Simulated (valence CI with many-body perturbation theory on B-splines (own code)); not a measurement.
# Fl100+: calculated level list

Calculated by configuration interaction combined with many-body perturbation theory (CI+MBPT): four valence electrons over a frozen Dirac-Fock core [Ne], radial functions for each j: 11 s, 11 p, 10 d, 8 f, 5 g, 2 h, with the one-electron correlation potential Σ1 (screened to all orders), the two-electron term Σ2, the three-electron term Σ3, Breit, model QED; selected single and double excitations, second order for the rest, scaled by the run's own slope (own B-spline code, finite nucleus).

The last digits are not significant, and no measured levels were compared; by estimate large intervals hold to a few tenths of a per cent, small ones and those within an open d or f shell to about a per cent. Among the levels kept, up to 1000 cm⁻¹ of a level comes from second order outside the variational space, and about a tenth of that is noise between levels of different J, which matters for small intervals. The start configuration was taken from a lighter ion of the sequence.

Levels 181 to 195 of 195, with energies above the lowest level, (3s^2 3p1/2^2) J=0. "Leading %" is the weight of the configuration and term that name the level; weights of strongly mixed levels are sums over their largest components and can fall short. In the jj column 3d3/2^4 stands for four electrons in 3d with j = 3/2.

```tsv
No.	Configuration	Term	J	E (× 10³ cm⁻¹)	Leading %	Second component	Leading jj
181	3p²3d²	⁵G	2	91886	23	22 % 3p²3d² ³F	3p1/2 3p3/2 3d3/2^2 (91 %)
182	3s3p²3d	¹D	2	91914	30	25 % 3s3p²3d ³P	3s 3p3/2^2 3d5/2 (94 %)
183	3p²3d²	⁵F	1	91966	50	35 % 3p²3d² ³D	3p1/2 3p3/2 3d3/2^2 (98 %)
184	3p²3d²	³G	3	92022	34	26 % 3p²3d² ⁵G	3p1/2 3p3/2 3d3/2^2 (100 %)
185	3p²3d²	³H	4	92048	38	18 % 3p²3d² ¹G	3p1/2 3p3/2 3d3/2^2 (99 %)
186	3s3p²4d	³D	2	92175	17	13 % 3s3p²4d ³F	3s 3p1/2^2 4d3/2 (85 %)
187	3s3p²4d	³D	1	92216	49	32 % 3s3p²4d ⁵F	3s 3p1/2^2 4d3/2 (100 %)
188	3s²3p4f	³G	3	92306	73	19 % 3s²3p4f ¹F	3s^2 3p1/2 4f5/2 (100 %)
189	3s²3p4f	³F	2	92453	38	28 % 3s²3p4f ¹D	3s^2 3p1/2 4f5/2 (85 %)
190	3p²3d²	³D	2	92483	10	8 % 3p²3d² ⁵D	3p1/2 3p3/2 3d3/2^2 (78 %)
191	3p²3d²	³D	1	92490	17	12 % 3p²3d² ⁵D	3p1/2 3p3/2 3d3/2^2 (80 %)
192	3p²3d²	³P	1	92660	32	20 % 3p²3d² ⁵D	3p1/2 3p3/2 3d3/2^2 (89 %)
193	3p²3d²	³F	3	92708	26	16 % 3p²3d² ³G	3p1/2 3p3/2 3d3/2^2 (99 %)
194	3p²3d²	¹D	2	92764	23	14 % 3p²3d² ³D	3p1/2 3p3/2 3d3/2^2 (99 %)
195	3p²3d²	³P	0	92793	58	24 % 3p²3d² ⁵D	3p1/2 3p3/2 3d3/2^2 (99 %)
```

Where two levels of one J and parity lie close, their mixing, g and order are uncertain.

Run time: the calculation behind this took 1.9 min (wall time) on one thread of Arm Neoverse V2. The host was shared, so the time is rough.
